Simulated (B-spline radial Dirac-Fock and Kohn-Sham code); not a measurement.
## Core and valence levels of Po⁴⁷⁺

System: polonium as Po⁴⁷⁺, configuration [Kr] 4d1; nuclear rms radius 5.5628 fm (A = 209).

Input of the calculation (task.json; shells as n, l, electrons):

```json
{"items": [{
  "Z": 84,
  "q": 47,
  "cfg": [[1, 0, 2], [2, 0, 2], [2, 1, 6], [3, 0, 2], [3, 1, 6], [3, 2, 10], [4, 0, 2], [4, 1, 6], [4, 2, 1]],
  "A": 209,
  "rrms": 5.5628,
  "do": ["binding"]
}]}
```

Run with: `python xray_run.py task.json out`

The computed values come from a B-spline atomic structure program: Dirac-Fock ΔSCF + Breit + QED. Correlation and solid-state effects are left out. Energies are counted from the vacuum level.

All terms are in eV, carry their sign (relaxation lowers the binding energy) and add up to the binding energy; ⟨r⟩ is the mean radius of the orbital in the initial state.

| subshell | −ε (Koopmans) | relaxation | Breit | self-energy | vacuum polarisation | binding energy | ⟨r⟩ (bohr) |
| --- | --- | --- | --- | --- | --- | --- | --- |
| K (1s) | 96110.4 | -62.45 | -353.39 | -238.37 | 52.54 | 95508.8 | 0.016 |
| L1 (2s) | 19440.2 | -25.07 | -42.85 | -36.80 | 7.70 | 19343.1 | 0.065 |
| L2 (2p1/2) | 18751.1 | -29.91 | -69.49 | -1.75 | 0.61 | 18650.6 | 0.053 |
| L3 (2p3/2) | 16288.5 | -25.69 | -39.97 | -3.14 | -0.25 | 16219.4 | 0.062 |
| M1 (3s) | 6499.0 | -5.97 | -9.03 | -8.83 | 1.82 | 6477.0 | 0.166 |
| M2 (3p1/2) | 6195.2 | -6.83 | -14.63 | -0.62 | 0.16 | 6173.3 | 0.156 |
| M3 (3p3/2) | 5617.3 | -5.66 | -8.11 | -0.84 | -0.08 | 5602.7 | 0.172 |
| M4 (3d3/2) | 5134.4 | -7.58 | -6.72 | 0.61 | -0.09 | 5120.6 | 0.149 |
| M5 (3d5/2) | 5012.8 | -7.07 | -4.57 | 0.29 | -0.08 | 5001.3 | 0.154 |
| N1 (4s) | 3007.9 | -0.81 | -2.87 | -2.82 | 0.58 | 3002.0 | 0.336 |
| N2 (4p1/2) | 2864.3 | -0.92 | -4.54 | -0.19 | 0.05 | 2858.7 | 0.332 |
| N3 (4p3/2) | 2679.0 | -0.76 | -2.50 | -0.27 | -0.03 | 2675.5 | 0.355 |
| N4,5 (4d) | 2459.2 | -0.83 | -1.49 | 0.13 | -0.03 | 2456.9 | 0.348 |

For the deepest level, K (1s), the Breit terms make up -0.370 % of the binding energy, QED -0.195 % and orbital relaxation -0.065 %.

Spin-orbit splittings: 2p 2431.2 eV, 3p 570.7 eV, 3d 119.3 eV, 4p 183.3 eV.

Going to the tabulated ground configuration of the next ion removes an electron from N4,5 (4d), computed at 2456.9 eV. NIST lists 2480 ± 4 eV as the ionisation energy of this species (theoretical), +23.06 eV from the computed value. Where a p, d or f shell is open in either ion the computed value averages over both j values and all terms, while the table refers to the lowest levels; that difference holds spin-orbit splitting (largest in heavy or highly charged ions), term energies where several electrons share open shells, and correlation, and it can reach 10 % or more.
